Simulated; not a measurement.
Reaction R1 + R2 → P1 + P2, each structure at its B3LYP-D3(BJ)/def2-TZVP stationary point, reached from a drawn start (curvature not checked).
P1: H2O (SMILES O), charge 0, multiplicity 1.
R1: H2S (SMILES S), charge 0, multiplicity 1.
R2, ClCuH2O (SMILES O.[Cl][Cu]) (charge 0, multiplicity 1, Z-matrix in Å and degrees):
```
O
H 1 0.9619
H 1 0.9619 2 109.41
Cu 1 1.9598 2 125.30 3 -180.00
Cl 4 2.0900 2 162.67 1 -180.00
```
P2, ClCuH2S (SMILES S.[Cl][Cu]) (charge 0, multiplicity 1):
```xyz
5

Cl    -3.10183    -0.25886    -0.30129
Cu    -1.00011    -0.23393    -0.27228
S      1.20248    -0.22460    -0.26142
H      1.44973     1.09999    -0.21938
H      1.44973    -0.38259     1.05438
```

P less R. No zero-point or thermal terms; no spin–orbit coupling. One arrangement of each flexible species, with no search for the lowest. No counterpoise correction.

Correlated levels freeze the cores.

Programs: an electronic-structure code with Gaussian orbitals. No computed number here is a measurement.

Total energies in hartree:

```tsv
structure	PBE/def2-TZVPPD	PBE0/def2-TZVPPD	CCSD(T)/def2-QZVPPD
P1	-76.383563	-76.383289	-76.362191
R1	-399.229260	-399.263500	-398.958544
R2	-2176.769090	-2176.801756	-2175.667280
P2	-2499.628954	-2499.691715	-2498.271008
```

Question: Work out the reaction energy at each level in meV (1 hartree = 27211.38625 meV), and say how far PBE/def2-TZVPPD lies from CCSD(T)/def2-QZVPPD.

Answer: 
- PBE/def2-TZVPPD: (-76.383563) + (-2499.628954) − (-399.229260) − (-2176.769090) = -0.014167 hartree = -385.5 meV
- PBE0/def2-TZVPPD: (-76.383289) + (-2499.691715) − (-399.263500) − (-2176.801756) = -0.009748 hartree = -265.3 meV
- CCSD(T)/def2-QZVPPD: (-76.362191) + (-2498.271008) − (-398.958544) − (-2175.667280) = -0.007375 hartree = -200.7 meV
PBE/def2-TZVPPD less CCSD(T)/def2-QZVPPD: -184.8 meV. CCSD(T)/def2-QZVPPD is the level counted from, the highest shown, and no exact or measured value.
